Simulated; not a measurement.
Cu(CNMe)(OMe) (C3H6CuNO), relaxed as a singlet with RKS r2SCAN-D4/def2-SVP, starting from the GFN2-xTB geometry. Force threshold 0.02 eV/Å.

Another isomer (singlet) lies 0.50 eV lower at PBE0-D4/def2-TZVP; other spin states weren't run for this one.

Start:

```tsv
atom	x (Å)	y (Å)	z (Å)
C1	-0.5733	0.6684	-0.5380
C2	-1.5408	2.8927	-1.3476
C3	1.6420	-2.8162	1.4622
Cu4	0.0874	-0.8482	0.0066
N5	-1.0229	1.6792	-0.9155
O6	0.7607	-2.2720	0.5628
H7	-1.9837	2.7671	-2.3373
H8	-0.7409	3.6339	-1.3999
H9	-2.3068	3.2340	-0.6486
H10	2.6336	-2.3395	1.4040
H11	1.7669	-3.8893	1.2546
H12	1.2777	-2.7101	2.4967
```

```tsv
step	energy (eV)	largest force component (eV/Å)	SCF passes
1	-51370.6709	1.819	21
2	-51370.7668	1.256	23
3	-51370.8011	0.275	23
4	-51370.8060	0.189	22
5	-51370.8116	0.194	23
6	-51370.8137	0.095	22
7	-51370.8145	0.030	22
8	-51370.8146	0.023	23
9	-51370.8147	0.014	24
```

Force components are those of the run's own axes.

End:

```tsv
atom	x (Å)	y (Å)	z (Å)
C1	-0.586	0.641	-0.591
C2	-1.546	2.922	-1.332
C3	1.634	-2.821	1.459
Cu4	0.102	-0.895	-0.046
N5	-1.022	1.682	-0.927
O6	0.762	-2.446	0.460
H7	-2.006	2.832	-2.329
H8	-0.745	3.676	-1.380
H9	-2.312	3.264	-0.619
H10	2.633	-2.329	1.393
H11	1.831	-3.915	1.424
H12	1.255	-2.612	2.487
```

By distances, no bond broke or formed. The bond that changes most is Cu4–O6, from 1.67 to 1.76 Å (atoms count from 1).

No frequencies were taken in this run, so the end may be a saddle point.

Run time 13 s (4 threads of AMD EPYC 9R14 on a shared host).
